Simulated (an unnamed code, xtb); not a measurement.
C5H6BN: which of two isomers lies lower

Structure a: `B/C=C/C(=C)C#N`, a singlet. Structure b: `B/C(C#N)=C/C=C`, a singlet. Both are isolated molecules in the gas phase, relaxed with B3LYP-D3(BJ)/def2-SVP; the shapes shown needn't be the lowest conformers.

a (Å):

```xyz
13

C    -2.6675    0.5199    0.3371
C    -1.8619   -0.4114   -0.2316
C    -0.4190   -0.5562   -0.0144
C     0.3091   -1.5173   -0.6262
C     0.2273    0.3672    0.8855
B    -4.1747    0.5639    0.0230
N     0.7315    1.1176    1.6121
H    -4.6381   -0.2481   -0.7434
H    -4.8994    1.3878    0.5231
H    -2.2029    1.2361    1.0260
H    -2.2925   -1.1428   -0.9247
H    -0.1739   -2.2202   -1.3093
H     1.3828   -1.6181   -0.4590
```

b (Å):

```xyz
13

C    -2.2398    0.4374    0.6994
C    -1.2832    1.2174    1.4340
C    -1.7935   -0.4466   -0.2533
C    -0.4160   -0.6898   -0.6137
C    -0.0644   -1.5781   -1.5633
B    -3.7502    0.5897    0.9763
N    -0.5205    1.8549    2.0358
H    -4.5162   -0.0859    0.3347
H    -4.1587    1.3577    1.8064
H    -2.5545   -1.0221   -0.7911
H     0.3516   -0.1189   -0.0810
H    -0.8178   -2.1577   -2.1060
H     0.9821   -1.7512   -1.8250
```

Runs give these differences E(b) − E(a): GFN2-xTB −3.7 kcal/mol; HF/STO-3G −3.0 kcal/mol (at GFN2-xTB geometries); r2SCAN-D4/def2-SVP −4.5 kcal/mol (at GFN2-xTB geometries).

Question: Estimate E(b) − E(a) at the level CCSD(T)/def2-SVP + ΔMP2/def2-TZVPP.

Answer: Calculated at CCSD(T)/def2-SVP + ΔMP2/def2-TZVPP: E(b) − E(a) = −3.1 kcal/mol, so structure b lies lower.

The same difference at several levels:

| level | geometry | E(b) − E(a) (kcal/mol) | departure from the last row (kcal/mol) | job, with rough time for the two |
| --- | --- | --- | --- | --- |
| GFN2-xTB | GFN2-xTB | −3.7 | −0.6 | optimisation |
| HF/STO-3G | GFN2-xTB | −3.0 | +0.1 | single point, 0.32 s |
| r2SCAN-D4/def2-SVP | GFN2-xTB | −4.5 | −1.5 | single point, 2.5 s |
| B3LYP-D3(BJ)/def2-SVP | B3LYP-D3(BJ)/def2-SVP | −4.1 | −1.1 | optimisation, 26 s |
| HF/def2-SVP | B3LYP-D3(BJ)/def2-SVP | −3.9 | −0.9 | part of the CCSD(T) run |
| MP2/def2-SVP | B3LYP-D3(BJ)/def2-SVP | −3.0 | +0.1 | part of the CCSD(T) run |
| CCSD(T)/def2-SVP | B3LYP-D3(BJ)/def2-SVP | −2.8 | +0.3 | single point |
| CCSD(T)/def2-SVP + ΔMP2/def2-TZVPP | B3LYP-D3(BJ)/def2-SVP | −3.1 |  | single point, 34 s |

As drawn, both hold the same kinds of bond in the same numbers.

None of the levels shown reverses the order. The largest departure from CCSD(T)/def2-SVP + ΔMP2/def2-TZVPP is that of r2SCAN-D4/def2-SVP, 1.5 kcal/mol. The last row adds to CCSD(T) the change of the MP2 difference between the two basis sets, here −0.3 kcal/mol.

With thermal terms from frequencies at re-optimised GFN2-xTB minima (ideal gas, soft modes damped towards free rotors, one conformer each, 298.15 K, 1 atm): on the last row, ΔE + ΔZPE = −2.9, ΔH = −2.9, ΔG = −2.6 kcal/mol.

The correlated steps freeze 7 core orbitals. Run with the unnamed code, xtb 6.7.1; the last row on 2 threads of Intel(R) Xeon(R) 6975P-C (Granite Rapids) on a shared host.
